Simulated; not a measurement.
Results of a calculation; reference values are marked as such.
All-electron atom: Lr2+ in [Xe] 4f14 5d10 5f14 6s1.5 6p6 7s1.5 (fractional occupations, a model configuration).

Code: a radial shooting solver on a logarithmic mesh with Libxc functionals. Model: scalar-relativistic Kohn-Sham, BLYP, spin-unpolarised, spherical densities, finite nucleus; Fermi nuclear charge, rms radius 5.95 fm (estimated from 0.836 A^(1/3) + 0.57 fm).

Energy parts (eV):
total: -1020194.43
kinetic: 1268179.60
electron-nucleus: -2643779.93
Hartree: 371263.44
exchange-correlation: -15857.54

Orbitals (lengths in bohr, moments of r in powers of bohr; <r^-3> diverges for s and p1/2):
| orbital | occ. | eigenvalue (eV) | <r^-3> | <r^2> |
|---|---|---|---|---|
| 1s | 2 | -153779.4 | - | 0.0001869 |
| 2s | 2 | -30106.14 | - | 0.002747 |
| 2p | 6 | -23852.48 | 78130 | 0.002640 |
| 3s | 2 | -7879.222 | - | 0.01768 |
| 3p | 6 | -6186.026 | 19830 | 0.01999 |
| 3d | 10 | -4967.648 | 1956 | 0.01685 |
| 4s | 2 | -2147.511 | - | 0.07975 |
| 4p | 6 | -1597.252 | 5529 | 0.09658 |
| 4d | 10 | -1132.913 | 507.7 | 0.1042 |
| 4f | 14 | -672.4471 | 117.9 | 0.09722 |
| 5s | 2 | -517.2271 | - | 0.3202 |
| 5p | 6 | -339.0240 | 1465 | 0.4180 |
| 5d | 10 | -177.6711 | 113.9 | 0.5591 |
| 5f | 14 | -31.1272 | 14.96 | 1.153 |
| 6s | 1.5 | -89.9378 | - | 1.522 |
| 6p | 6 | -48.4672 | 225.3 | 2.469 |
| 6d | 0 | -16.8842 | 7.730 | 6.315 |
| 7s | 1.5 | -19.2188 | - | 9.548 |
| 7p | 0 | -12.1871 | 28.65 | 16.78 |

The highest occupied level is 7s at -19.219 eV. Summed over all electrons, <r^2> = 59.78 bohr^2, which gives a Langevin (diamagnetic) susceptibility term of -47.3 x 10^-6 cm^3/mol.

Time and hardware: the calculation behind this took 0.19 s (wall time) on one thread (processor not recorded).
